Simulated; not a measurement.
A set of 12 reactions (group exchange), with CCSD(T)/CBS values in kJ/mol:

```json
{"reaction": "`c1ccc(Sc2ccccc2)cc1` + `CF` → `FCc1ccccc1` + `Sc1ccccc1`", "ΔE": "-4.4"}
{"reaction": "`[GeH3][CH]1[SiH2][SiH2]1` + `CCl` → `Cl[CH2][GeH3]` + `C1[SiH2][SiH2]1`", "ΔE": "31.8"}
{"reaction": "`SC[SiH2]S` + `CC` → `CC[SiH2]CS` + H₂S", "ΔE": "70.1"}
{"reaction": "`F[CH]([SiH3])[AlH][SiH3]` + `BC=C` → `B/C=[CH]/[AlH][SiH3]` + `FC[SiH3]`", "ΔE": "-9.8"}
{"reaction": "`CBBC` + `[NH2][InH2]` → `CB[BH][InH][NH2]` + CH₄", "ΔE": "-25.5"}
{"reaction": "`CNC[TeH]` + `OC=S` → `OC(=S)[TeH]` + `CNC`", "ΔE": "-5.4"}
{"reaction": "`CC[Se]B(O)O` + CH₄ → `C[Se]B(O)O` + `CC`", "ΔE": "13.8"}
{"reaction": "`O[BH][GaH][GeH3]` + `[GaH3]` → `O[BH][GaH2]` + `[GaH2][GeH3]`", "ΔE": "4.0"}
{"reaction": "`B[SiH2]O[SiH2]F` + SiH₄ → `F[SiH2]O[SiH2][SiH3]` + BH₃", "ΔE": "-12.8"}
{"reaction": "`C/N=C/[SeH]` + `[SiH3]N[SiH3]` → `[SiH3]N[SiH2][SeH]` + `C=NC`", "ΔE": "-101.4"}
{"reaction": "`F[CH2][SnH2][SiH3]` + `CC` → `C[CH2][SnH2][SiH3]` + `CF`", "ΔE": "-13.2"}
{"reaction": "`CBC1=CB1` + `S=C=CCl` → `CBC(Cl)=C=S` + `B1C=C1`", "ΔE": "-20.8"}
```

Gas-phase electronic energies from the program, PBE0-D4/def2-TZVP geometries. CCSD(T)/CBS adds triple-zeta CCSD(T) − MP2 to the extrapolated MP2 energy (def2 sets, frozen cores). This one scheme is used for every species. Double bonds are as drawn, so ΔE can hold a change between cis and trans. Functionals use def2-TZVPP. B3LYP here is the variant with VWN-RPA as its local correlation; programs differ in this. Elements past krypton have def2 core potentials. For Ga, Ge, In, Se, Sn, Te outer-core shells are correlated without core-valence functions, which leaves a few kJ/mol of doubt a bond. Scalar relativity is left out up to krypton. One conformer a species, not always the lowest.

Q: Give the mean, mean absolute and largest difference (level minus CCSD(T)/CBS, kJ/mol) for: PBE-D4, r2SCAN-D4, PBE0-D4, B3LYP-D4, ωB97X-V, ωB97M-V, B2PLYP, PBE0, B3LYP, MP2/def2-TZVPP, CCSD/def2-TZVPP, CCSD(T)/def2-TZVPP, SCS-MP2/def2-QZVPP, HF/CBS(def2). (Estimate.)

A: the program gave:
| level | mean | mean absolute | largest |
| --- | --- | --- | --- |
| PBE-D4 | 1.1 | 4.5 | 10.9 |
| r2SCAN-D4 | 0.6 | 3.7 | -10.5 |
| PBE0-D4 | 0.8 | 2.7 | 4.2 |
| B3LYP-D4 | 1.3 | 3.0 | 8.3 |
| ωB97X-V | 1.3 | 3.9 | 12.6 |
| ωB97M-V | 1.2 | 3.5 | 10.3 |
| B2PLYP | 0.7 | 3.7 | 9.7 |
| PBE0 | 0.6 | 4.7 | -9.9 |
| B3LYP | 1.0 | 6.6 | 12.6 |
| MP2/def2-TZVPP | 0.3 | 3.7 | 10.3 |
| CCSD/def2-TZVPP | 0.3 | 3.4 | -7.8 |
| CCSD(T)/def2-TZVPP | 0.3 | 1.7 | 6.2 |
| SCS-MP2/def2-QZVPP | 0.6 | 2.5 | 5.8 |
| HF/CBS(def2) | 0.9 | 8.8 | 25.9 |

The largest T1 diagnostic in the set is 0.018, for `OC=S` (customary mark 0.02).

CCSD(T)/CBS is a level of theory with its own doubt, and the functionals carry their triple-zeta basis error, so these figures describe this set and don't rank the functionals.

Wall times of runs on species here (3 to 23 atoms): PBE0-D4/def2-TZVPP single point (44 runs), 0.25 to 12 s each on 2 to 4 threads, plus one NVIDIA H100 GPU for 5 of the runs; B97M-V/def2-TZVPP single point (30 runs), 0.55 to 23 s each on 2 to 4 threads, plus one NVIDIA H100 GPU for one of the runs; CCSD(T)/def2-QZVPP single point (11 runs), 4.6 s to 4.8 min each on 2 threads, plus one NVIDIA H100 GPU for one of the runs; PBE0-D4/def2-TZVP vibrational analysis (30 runs), 1.7 s to 10 min each on 2 to 4 threads, plus one NVIDIA H100 GPU for one of the runs. They ran on various AMD EPYC, Arm Neoverse and Intel Xeon processors (where recorded). Some hosts and some GPUs were shared with other jobs. The program was a development build.
